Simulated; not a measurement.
The gradient vanishes at this geometry of Se2H2 (point group C2v).

```xyz
4

Se    -0.6394     0.0000    -1.2077
Se    -0.6394     0.0000     1.2077
H      0.8369     0.0000    -1.3114
H      0.8369     0.0000     1.3114
```
Charge 0, spin multiplicity 1.

**Question.** Is this stationary point a minimum or a saddle point for PBE/def2-TZVP, restricted? Give the evidence from the Hessian.

**Answer.** First-order saddle, 389i cm⁻¹. Harmonic wavenumbers (cm⁻¹): 389i, 271, 639, 707, 2359, 2372. The lowest imaginary mode moves mainly H4, H3. Stepping along it and relaxing lowers the energy by 28.14 kJ/mol: the network is kept, and the end is a twisted (dihedral 90°) chain H–Se–Se–H, SMILES [SeH][SeH] (that point against this one: Se–Se 2.35 against 2.42 Å; H–Se–Se–H torsions 90° against 0°), and the point group is then C2 (minimum).
